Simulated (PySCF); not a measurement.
Isomers of C8H5NO. Method: PBE0-D3(BJ)/def2-SVP geometry optimisation, gas phase (PySCF 2.14.0). One conformer each; no zero-point energy, no entropy. No frequencies were run at this level. Point groups hold within 0.08 Å.

Question: Rank from lowest to highest electronic energy at this level (kcal/mol).
A. `[N:1]#[C:2][C:3](=[O:4])[c:5]1[cH:6][cH:7][cH:8][cH:9][cH:10]1` with C2–C3–C5–C6 180°
B. `[N:1]#[C:2][c:3]1[cH:4][cH:5][c:6]([CH:7]=[O:8])[cH:9][cH:10]1` with C5–C6–C7–O8 1° (4-formylbenzonitrile)

Answer: B (0.0), A (3.5).

```csv
SMILES,E (Eh),E rel (kcal/mol),dipole (D),point group,"A, B, C (MHz)"
N#Cc1ccc(C=O)cc1,-437.00158,0.0,2.46,Cs,"5036, 712.1, 623.9"
N#CC(=O)c1ccccc1,-436.99608,3.5,4.81,Cs,"2943, 973.8, 731.7"
```

How do the relative energies change in single points at PBE0/pcSseg-1 (no added dispersion term) on the same geometries?

```csv
SMILES,PBE0-D3(BJ)/def2-SVP (kcal/mol),PBE0/pcSseg-1 (kcal/mol),shift
N#Cc1ccc(C=O)cc1,0.0,0.0,0.0
N#CC(=O)c1ccccc1,3.5,3.7,+0.2
```

Each column counts from its own lowest isomer. The order is unchanged; the largest shift is 0.2 kcal/mol.

Wall time of the runs with 15 atoms in the input: PBE0/pcSseg-1 NMR shielding (2 runs), 21 to 24 s each; PBE0-D3(BJ)/def2-SVP geometry optimisation (2 runs), 42 to 65 s each. They ran on one thread (processor not recorded). This isn't a like-for-like benchmark.
